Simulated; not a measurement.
Input:

Input:
```yaml
crystal:
  periodic: [false, false, false]
  atoms:
    - {symbol: B, position_ang: [-0.00000000, -0.00000000, -1.23654853]}
    - {symbol: Cl, position_ang: [0.00000000, 0.00000000, 0.36369074]}
basis:
  gaussian:
    orbitals: cc-pVTZ-DK
total_charge: 1
magnetization: {spin_polarized: true, initial_magnetization: 1}
correlation: {method: ccsd_t, electrons: outside_noble_gas}
```

### Question
Predict the final energy.

### Answer
-485.51026 Eh (X2C-CCSD(T)/cc-pVTZ-DK). The basis has 64 functions.
